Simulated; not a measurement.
Values are calculated unless marked as measured or tabulated.
Problem. U+, configuration [Rn] 5f3 7s2. Level of theory: scalar-relativistic Kohn-Sham, BLYP, spin-polarised, spherical densities, finite nucleus; open shells are filled with parallel spins first (spin-orbit coupling, left out, can overturn this in heavy ions); Fermi nuclear charge, rms radius 5.8571 fm (a radial shooting solver on a logarithmic mesh with Libxc functionals). Some entries of the table are withheld. Estimate them.

orbital,occ.,eigenvalue (Ry),<r> (bohr),<r^2> (bohr^2)
1s down,1,-8521.160,0.01366,0.0002620
1s up,1,-8521.160,0.01366,0.0002620
2s up,1,-1593.907,0.05733,0.003913
2s down,1,-1593.907,0.05733,0.003913
2p up,3,-1325.394,0.05340,0.003496
2p down,3,-1325.394,0.05340,0.003496
3s up,1,-402.8447,0.1479,0.02506
3s down,1,-402.8258,0.1479,0.02506
3p up,3,-328.2569,0.1521,0.02685
3p down,3,-328.2372,0.1521,0.02685
3d up,5,-263.2746,0.1383,0.02236
3d down,5,-263.2594,0.1383,0.02236
4s up,1,-103.0159,0.3203,0.1157
4s down,1,-103.0031,0.3203,0.1157
4p up,3,-78.63422,0.3450,0.1351
4p down,3,-78.62354,0.3450,0.1351
4d up,5,-54.01442,0.3580,0.1475
4d down,5,-54.00284,0.3580,0.1475
4f up,7,-27.91847,0.3546,0.1473
4f down,7,-27.90005,0.3546,0.1472
5s up,1,-23.31234,0.6676,0.4981
5s down,1,-23.24808,0.6668,0.4968
5p up,3,-15.78223,0.7519,0.6343
5p down,3,-15.69596,0.7506,0.6322
5d up,5,-7.83948,0.8844,0.8882
5d down,5,-7.72956,0.8826,0.8849
6s up,1,-4.09104,1.467,(1)
6s down,1,-3.97264,1.473,(2)
6p up,3,-2.26729,(3),(4)
6p down,3,-2.17546,(5),(6)
5f up,3,-0.81312,1.448,2.590
7s up,1,-0.72877,3.673,15.08
7s down,1,-0.71099,3.728,15.53
5f down,0,-0.70052,1.487,2.770

Solution. 
(1) 6s up <r^2> (bohr^2): 2.402
(2) 6s down <r^2> (bohr^2): 2.425
(3) 6p up <r> (bohr): 1.801
(4) 6p up <r^2> (bohr^2): 3.645
(5) 6p down <r> (bohr): 1.820
(6) 6p down <r^2> (bohr^2): 3.724

The calculation behind this needed 0.44 s of wall time on one thread (processor not recorded).
